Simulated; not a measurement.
A search over several starts for the lowest SCF solution of Cu(CO)(SH) (CHCuOS) at the given spin, in a small basis.

```yaml
crystal:
  periodic: [false, false, false]
  atoms:
    - {symbol: Cu, position_ang: [0.243741, 0.098698, -0.077340]}
    - {symbol: C, position_ang: [0.230138, 0.104461, 1.710582]}
    - {symbol: O, position_ang: [0.207526, 0.102577, 2.851182]}
    - {symbol: S, position_ang: [0.285552, 0.103361, -2.206300]}
    - {symbol: H, position_ang: [-0.966957, -0.409097, -2.278134]}
basis:
  gaussian: {orbitals: def2-SVP, initial_orbitals: start.molden}
hamiltonian: {xc: pbe0, dispersion: d4}
output: {orbitals: {seedname: orbitals}}
```

The file start.molden holds the orbitals of an earlier run on this structure, at another level or in another basis.

```sh
$ dft run in.yaml --threads 4 --pin off --events-out ev --progress --plain --max-ram 3916MiB
```

It prints (some lines left out):

```
Functional definition: PBE0
832 factors; integrals over basis functions are off by at most 1.3e-3 eV
mean field evaluation 1: about -58551.2507 eV, gradient 4.1e0 eV
mean field evaluation 2: about -58551.3202 eV, gradient 2.6e-1 eV
mean field evaluation 4: about -58551.5005 eV, gradient 4.6e-3 eV
mean field evaluation 8: about -58548.0990 eV, gradient 4.2e1 eV
mean field evaluation 16: about -58551.5003 eV, gradient 3.5e-1 eV
mean field -58551.50052770 eV, -2151.7279567606 hartree, gradient 2.5e-5 eV, S^2 0.000000; 1 other end points of the search recorded, 0 dependent functions left out
reference -58551.50056087 eV, -2151.7279579794 hartree; 30, 30 occupied and 52, 52 virtual orbitals, 832 factors
Total energy: -58551.58907991 eV, -2151.7312109942 hartree
```

It took 1.1 s on 4 threads of Arm Neoverse V2 on a shared host.
